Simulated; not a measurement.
Reactions of CH₇AlO₂Si, SMILES `C[O][Al]([OH])[SiH3]`.

Gas-phase electronic energies from the program, PBE0-D4/def2-TZVP geometries. CCSD(T)/CBS is the MP2 limit (def2-TZVPP, def2-QZVPP) plus CCSD(T) − MP2 in def2-TZVPP, frozen cores. This one scheme is used for every species. Functionals use def2-TZVPP. Elements past krypton have def2 core potentials. For Ge, Sn outer-core shells are correlated without core-valence functions, which leaves a few kJ/mol of doubt a bond. Scalar relativity is left out up to krypton. Each species was taken in one conformer, which may not be the lowest.

| reaction | HF/CBS(def2) (kJ/mol) | ωB97M-V (kJ/mol) | PBE0-D4 (kJ/mol) | ωB97X-V (kJ/mol) |
| --- | --- | --- | --- | --- |
| `C[O][Al]([OH])[SiH3]` + `[F][Ge]([SH])([Cl])[Cl]` → `[F][Ge]([SiH3])([SH])[Cl]` + `C[O][Al]([OH])[Cl]` | -110 | -107 | -100 | -102 |
| `C[O][Al]([OH])[SiH3]` + `[SnH4]` → `[OH][Al]([SiH3])[SnH3]` + CH₃OH | 110 | 99 | 82 | 99 |
| `C[O][Al]([OH])[SiH3]` + `O[SiH2][SiH](Cl)Cl` → `C[O][Al]([OH])[Cl]` + `O[SiH2][SiH]([SiH3])Cl` | -63 | -57 | -56 | -57 |
| `C[O][Al]([OH])[SiH3]` + `[F][Al]([F])[Cl]` → `C[O][Al]([OH])[F]` + `[F][Al]([SiH3])[Cl]` | -12 | -9 | -9 | -9 |
| `C[O][Al]([OH])[SiH3]` + `CC[SiH](Cl)Cl` → `[SiH3]C[SiH](Cl)Cl` + `C[O][Al]([CH3])[OH]` | -45 | -55 | -39 | -44 |
| `C[O][Al]([OH])[SiH3]` + HCl → `C[O][Al]([OH])[Cl]` + SiH₄ | -176 | -157 | -140 | -151 |
| `C[O][Al]([OH])[SiH3]` + `OCF` → `COCF` + `[OH][Al]([OH])[SiH3]` | -13 | -17 | -14 | -17 |
| `C[O][Al]([OH])[SiH3]` + `O[SiH](O)[SiH3]` → `[OH][Al]([OH])[SiH3]` + `CO[SiH](O)[SiH3]` | -3 | -4 | -3 | -4 |
| `C[O][Al]([OH])[SiH3]` + `CBC=O` → `CBC(C)=O` + `[OH][Al]([OH])[SiH3]` | -78 | -96 | -98 | -92 |
| `C[O][Al]([OH])[SiH3]` + `CC(C)=O` → `C[O][Al]([CH3])[OH]` + `CC(=O)[SiH3]` | 23 | 10 | 25 | 20 |

Problem. Give the CCSD(T)/CBS values in the same order. (An estimate is asked.)

Solution. The calculation gave: -109, 89, -59, -8, -48, -152, -18, -5, -98, 16 kJ/mol.

Largest T1 diagnostic: 0.017, for `CBC(C)=O`.

Wall-clock times of runs on species here (2 to 13 atoms): PBE0-D4/def2-TZVPP single point (26 runs), 0.2 to 13 s each on 2 to 4 threads; wB97M-V/def2-TZVPP single point (26 runs), 0.8 to 38 s each on 2 to 4 threads; MP2/def2-QZVPP single point (19 runs), 4.3 to 47 s each on 2 to 4 threads, plus one NVIDIA H100 GPU for one of the runs; PBE0-D4/def2-TZVP vibrational analysis (21 runs), 1.5 s to 5.1 min each on 2 to 4 threads, plus one NVIDIA H100 GPU for one of the runs. They ran on various AMD EPYC, Arm Neoverse and Intel Xeon processors (where recorded). Some hosts and some GPUs were shared, and the program was a development build.
